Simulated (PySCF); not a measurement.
Dipole response of Po (polonium, neutral)

[Xe] 4f14 5d10 6s2 6p4, high-spin 3P determinant. Computed with PySCF 2.14 in aug-cc-pVTZ-PP with one added diffuse shell each of d, f type with ECP60MDF (6s5p5d3f, 67 functions), with a scalar-relativistic core potential. Coupled (time-dependent) response in atomic units; α is the mean over directions.

```json
{"method": "UHF", "mean α (bohr³)": "44.78", "α xx, yy, zz": "41.50, 51.33, 41.50", "C₆ (like pair)": "539.7", "S(−4)": "476.3"}
{"method": "PBE", "mean α (bohr³)": "49.32", "α xx, yy, zz": "45.36, 57.26, 45.36", "C₆ (like pair)": "601.5", "S(−4)": "646.0"}
{"method": "PW91", "mean α (bohr³)": "49.02", "α xx, yy, zz": "45.15, 56.76, 45.15", "C₆ (like pair)": "596.4", "S(−4)": "638.2"}
```

S(−4) is the Cauchy moment in α(ω) = α(0) + S(−4) ω² + …

Reference α: 44 ± 4 bohr³ (recommended; Schwerdtfeger and Nagle, table of static dipole polarizabilities (2023 update)). Published C₆: 424.0 (Gould and Bucko (2016)).

Spin-orbit coupling is absent.

α(iu) at PW91:

```json
{"u (hartree)": "0", "α(iu) (bohr³)": "49.02"}
{"u (hartree)": "0.0500", "α(iu) (bohr³)": "47.50"}
{"u (hartree)": "0.100", "α(iu) (bohr³)": "43.64"}
{"u (hartree)": "0.200", "α(iu) (bohr³)": "33.98"}
{"u (hartree)": "0.300", "α(iu) (bohr³)": "25.86"}
{"u (hartree)": "0.500", "α(iu) (bohr³)": "15.80"}
{"u (hartree)": "0.750", "α(iu) (bohr³)": "9.700"}
{"u (hartree)": "1.00", "α(iu) (bohr³)": "6.634"}
{"u (hartree)": "1.50", "α(iu) (bohr³)": "3.775"}
{"u (hartree)": "2.00", "α(iu) (bohr³)": "2.483"}
{"u (hartree)": "3.00", "α(iu) (bohr³)": "1.324"}
{"u (hartree)": "5.00", "α(iu) (bohr³)": "0.5557"}
```

A single London oscillator, α(iu) = α/(1 + u²/ω²), gives C₆ = (3/4) ω α². Matching the computed C₆ needs ω = 4 × 596.4 / (3 × 49.02²) = 0.331 hartree.

The components differ because the open shell of this determinant is not spherical; for a pure term their mean is the scalar polarisability.

Energies and moments cover only the electrons outside the core potential. Spin-orbit coupling is strong in this species (close to jj coupling), so the high-spin LS determinant is a model state, not a physical level.
